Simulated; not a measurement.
Ru3(CO)9Te2 (Te₂Ru₃C₉O₉). The state is a singlet with charge 0. Geometry PBE-D4/def2-SVP; atoms count from 1.

Cartesian coordinates in Å:
```
Ru -0.219 -0.961 0.873
C -1.069 -0.480 2.493
O -1.536 -0.251 3.532
C 1.294 -1.877 1.545
O 2.174 -2.447 2.046
C -1.246 -2.521 0.615
O -1.871 -3.491 0.490
Ru 1.781 -0.409 -1.161
C 2.318 0.717 -2.557
O 2.641 1.409 -3.431
C 3.502 -0.580 -0.362
O 4.560 -0.674 0.100
C 1.905 -2.075 -2.078
O 1.980 -3.090 -2.630
Ru -1.539 1.516 0.129
C -3.358 0.971 -0.030
O -4.463 0.634 -0.119
C -1.582 2.974 -1.046
O -1.617 3.869 -1.784
C -1.850 2.521 1.717
O -2.048 3.154 2.667
Te -0.869 -0.352 -1.712
Te 1.112 1.445 0.707
```

In the def2 sets Ru, Te take a core potential; there is no spin–orbit coupling. Single mean-field runs in def2-TZVP are fitted with def2-universal-jkfit.

Q: Estimate the Mulliken populations from the PBE0/def2-TZVP orbitals of the program.

A: 
```tsv
atom	charge (e)	d electrons
Ru1	0.10	6.79
C2	0.04	–
O3	-0.11	–
C4	0.04	–
O5	-0.11	–
C6	0.02	–
O7	-0.11	–
Ru8	0.17	6.76
C9	0.05	–
O10	-0.10	–
C11	0.04	–
O12	-0.09	–
C13	0.04	–
O14	-0.09	–
Ru15	0.17	6.76
C16	0.04	–
O17	-0.10	–
C18	0.05	–
O19	-0.11	–
C20	0.04	–
O21	-0.09	–
Te22	0.07	–
Te23	0.06	–
```
Mulliken values depend strongly on the basis.

Q: And the Mayer bond orders between heavy atoms (over 0.3)?

A: Ru1–C2 1.07 (1.89 Å); Ru1–C4 1.08 (1.89 Å); Ru1–C6 1.07 (1.89 Å); Ru1–Ru8 0.34 (2.91 Å); Ru1–Ru15 0.35 (2.90 Å); Ru1–Te22 0.63 (2.73 Å); Ru1–Te23 0.73 (2.75 Å); Ru8–C9 1.13 (1.87 Å); Ru8–C11 1.01 (1.91 Å); Ru8–C13 1.01 (1.91 Å); Ru8–Te22 0.85 (2.71 Å); Ru8–Te23 0.80 (2.71 Å); Ru15–C16 1.01 (1.91 Å); Ru15–C18 1.12 (1.87 Å); Ru15–C20 1.01 (1.90 Å); Ru15–Te22 0.85 (2.71 Å); Ru15–Te23 0.80 (2.71 Å); C2–O3 2.22 (1.16 Å); C4–O5 2.22 (1.16 Å); C6–O7 2.23 (1.16 Å); C9–O10 2.24 (1.16 Å); C11–O12 2.26 (1.16 Å); C13–O14 2.25 (1.16 Å); C16–O17 2.25 (1.16 Å); C18–O19 2.24 (1.16 Å); C20–O21 2.26 (1.16 Å).
